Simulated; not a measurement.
All-electron atom: Ra3+ in [Hg] 6p4 5f1 (not the ground configuration). All-electron calculation, Dirac Kohn-Sham, PBE, spin-unpolarised, spherical densities, point nucleus; open shells fill j = l - 1/2 first. Program: a radial shooting solver on a logarithmic mesh with Libxc functionals.

Normalised radial functions P(r) = r R(r) (large component), r in bohr:

r            5p3/2    6p1/2    6p3/2
0.0005691   0.0009   0.0047   0.0003
0.0007651   0.0015   0.0061   0.0006
0.001037    0.0026   0.0080   0.0010
0.001394    0.0045   0.0106   0.0018
0.001889    0.0078   0.0144   0.0031
0.00254     0.0133   0.0195   0.0052
0.003443    0.0226   0.0270   0.0089
0.004629    0.0376   0.0372   0.0148
0.006273    0.0619   0.0519   0.0244
0.008434    0.0982   0.0711   0.0386
0.01143     0.1517   0.0959   0.0597
0.01537     0.2201   0.1230   0.0866
0.02083     0.2984   0.1471   0.1173
0.028       0.3580   0.1537   0.1407
0.03765     0.3554   0.1245   0.1394
0.05102     0.2278   0.0397   0.0888
0.0686     -0.0423  -0.0876  -0.0177
0.09297    -0.3750  -0.2002  -0.1482
0.125      -0.5074  -0.1851  -0.1979
0.1694     -0.1957   0.0161  -0.0710
0.2278      0.4201   0.2575   0.1716
0.3087      0.7362   0.2555   0.2796
0.415       0.2288  -0.0872   0.0490
0.5624     -0.7650  -0.4358  -0.3344
0.7562     -1.2961  -0.3196  -0.3968
1.025      -1.0322   0.2552   0.0353
1.378      -0.4784   0.7659   0.5889
1.852      -0.1287   0.8454   0.8272
2.511      -0.0171   0.5450   0.6395
3.375      -0.0010   0.2155   0.3030
4.574      0.0000   0.0457   0.0797
6.15       0.0000   0.0047   0.0106

5p3/2: eigenvalue -172.10 eV, 3 radial nodes at r = 0.0660, 0.187, 0.446 bohr, <r> = 0.850 bohr, 90 % of the charge inside 1.21 bohr. 6p1/2: eigenvalue -43.067 eV, 4 radial nodes at r = 0.0564, 0.166, 0.390, 0.908 bohr, <r> = 1.86 bohr, 90 % of the charge inside 2.67 bohr. 6p3/2: eigenvalue -36.936 eV, 4 radial nodes at r = 0.0658, 0.186, 0.431, 1.01 bohr, <r> = 2.07 bohr, 90 % of the charge inside 2.96 bohr.

Time and hardware: the run behind this needed 0.28 s of wall time on one thread (processor not recorded).
